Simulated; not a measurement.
Q: Coulomb parameter of the 3d shell of the scandium ion Sc+ in the model configuration [Ar] 3d1 4s1, as a second difference U = [E(n + 0.25) + E(n - 0.25) - 2 E(n)] / (0.25)^2 with all orbitals relaxed. "Bare": the charge of the atom changes with n. "Screened": the 4s shell takes up the change at fixed total charge, which measures U(3d,3d) + U(4s,4s) - 2 U(3d,4s). All-electron calculation, scalar-relativistic Kohn-Sham, SCAN, spin-unpolarised, spherical densities, finite nucleus; meta-GGA in the generalised Kohn-Sham scheme; Fermi nuclear charge, rms radius 3.5459 fm. Program: a radial shooting solver on a logarithmic mesh with Libxc functionals. Estimate both.

A: U(bare) = 10.801 eV, U(screened by 4s) = 1.825 eV, against the Slater integral F0(3d,3d) = 14.851 eV with frozen orbitals.

Cost: 5 timed runs behind this needed 0.09 to 0.2 s of wall time each (median 0.13 s), on one thread of Arm Neoverse V2. The hosts were shared, so the times are rough.
